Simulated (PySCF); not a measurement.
# Core levels of SMILES [CH3][Cd][CH3], C₂H₆Cd

Cartesian coordinates in Å; atom numbers follow the order of the lines, from 1:
```xyz
9

Cd    0.0232    0.0179   -0.0001
C    -0.0024   -0.0144    2.2126
H    -0.4380    0.9017    2.6128
H     1.0053   -0.1100    2.6178
H    -0.5929   -0.8555    2.5791
C     0.0051    0.0167   -2.2125
H    -1.0183    0.0158   -2.5899
H     0.5081   -0.8675   -2.6054
H     0.5097    0.8952   -2.6145
```

Method: core levels at PBE/pcJ-1 (dyall-v2z on Cd), gas phase, Gaussian nuclear model, structure from GFN2-xTB; PySCF 2.14.0. The geometry comes from tight binding, so the shape of the complex may be an artefact.

Spinor energies are not binding energies: they lack relaxation and carry the functional's self-interaction error, while the splittings of deep shells compare well with spectra.

List the spinor energies −ε of Cd1 between 25 eV and 9 keV with their spin–orbit splittings (2c X2C, spin–orbit coupling included (SNSO)).

## Answers


| shell | −ε (eV) | splitting (eV) |
| --- | --- | --- |
| 2s | 3931.7 |  |
| 2p1/2 | 3659.4 | 191.15 |
| 2p3/2 | 3468.3 |  |
| 3s | 733.3 |  |
| 3p1/2 | 624.4 | 34.27 |
| 3p3/2 | 590.2 |  |
| 3d3/2 | 397.7 | 6.84 |
| 3d5/2 | 390.9 |  |
| 4s | 106.21 |  |
| 4p1/2 | 71.33 | 5.82 |
| 4p3/2 | 65.51 |  |

The PBE/pcJ-1 Cd:dyall-v2z NMR shielding run behind this (9 atoms in its input) took 37 s on one thread of Intel Xeon Platinum 8488C, with a peak memory of 1.1 GiB. The host was shared with other jobs, which can slow a run.
